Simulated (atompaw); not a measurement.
How hard is this strontium (Sr) PAW (atompaw) potential?

- Element: Sr
- Generator: atompaw 4.2.0.5
- Type: PAW
- Functional: PBE
- Relativity: scalar-relativistic
- Frozen core: [Ar] 3d10
- Valence charge: 10
- Reference configuration: 4s2 4p6 4d0 5s1.5 5p0 (charge +0.5)
- Partial waves: 4s (bound): rc 1.55 bohr; 5s (bound): rc 3.00 bohr; 4p (bound): rc 1.60 bohr; 5p (bound, empty): rc 3.00 bohr; 4d (bound, empty): rc 3.00 bohr; 4d channel at 3.35 Ry: rc 3.00 bohr
- Local potential: bessel scheme, radius 2.45 bohr
- Core correction: smooth core density matched at 2.85 bohr
- Augmentation charge: sinc compensation charge, radius 2.85 bohr; PAW radius 3.00 bohr; waves and projectors: modrrkj vanderbiltortho

The pseudo-atom Hamiltonian at the reference potential is diagonalised in spherical Bessel functions j_l(qr) that vanish at 20 bohr, with q² up to the cutoff. All-electron valence levels (Ry): 4s -3.2270, 5s -0.4307, 4p -1.8972, 5p -0.2405, 4d -0.2860.

**Question.** How do the lowest levels (Ry) of each channel move with the cutoff, and are there ghosts?

**Answer.**

```
cutoff (Ry)     s #1     s #2     p #1     p #2     d #1     d #2    f #1    f #2  Σ f·Δε (mRy)
          8  -3.2197  -0.4306  -1.5481  -0.2373  -0.2849  -0.0442  0.0110  0.1090        2108.9
         10  -3.2221  -0.4307  -1.7817  -0.2402  -0.2857  -0.0447  0.0110  0.1090         702.7
         15  -3.2235  -0.4307  -1.8928  -0.2405  -0.2858  -0.0447  0.0110  0.1090          33.3
         18  -3.2258  -0.4307  -1.8963  -0.2405  -0.2859  -0.0447  0.0110  0.1090           7.6
         25  -3.2267  -0.4307  -1.8969  -0.2405  -0.2860  -0.0447  0.0110  0.1090           1.9
         30  -3.2268  -0.4307  -1.8970  -0.2405  -0.2860  -0.0447  0.0110  0.1090           1.2
         40  -3.2269  -0.4307  -1.8971  -0.2405  -0.2860  -0.0447  0.0110  0.1090           0.2
         45  -3.2269  -0.4307  -1.8971  -0.2405  -0.2860  -0.0447  0.0110  0.1090           0.1
        400  -3.2270  -0.4307  -1.8972  -0.2405  -0.2860  -0.0447  0.0110  0.1090           0.0
```

Result: no extra level below or beside the all-electron valence levels (s, p, d, f tested); 10 mRy is reached at 18 Ry and 1 mRy at 35 Ry.

Time and hardware: the atompaw run behind this took 5.6 s on one thread (processor not recorded).
